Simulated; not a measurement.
Results of a calculation; reference values are marked as such.
Ra4+, 84 electrons, occupied as [Hg] 6p4 (the NIST ground configuration). Level of theory: Dirac Kohn-Sham, BP86, spin-unpolarised, spherical densities, finite nucleus; open shells are shared between the two j in proportion to 2j + 1; Fermi nuclear charge, rms radius 5.7211 fm (a radial shooting solver on a logarithmic mesh with Libxc functionals).

X-ray form factor f0, the Fourier transform of the density (f0(0) = 84):

| sin(theta)/lambda (1/angstrom) | f0 (electrons) |
|---|---|
| 0.05 | 83.180 |
| 0.1 | 80.889 |
| 0.15 | 77.552 |
| 0.2 | 73.677 |
| 0.25 | 69.687 |
| 0.3 | 65.843 |
| 0.4 | 58.941 |
| 0.5 | 53.028 |
| 0.6 | 47.906 |
| 0.8 | 39.646 |
| 1 | 33.404 |
| 1.25 | 27.316 |
| 1.5 | 22.576 |
| 2 | 16.641 |

Run time: the calculation behind this took 0.2 s on one thread (processor not recorded).
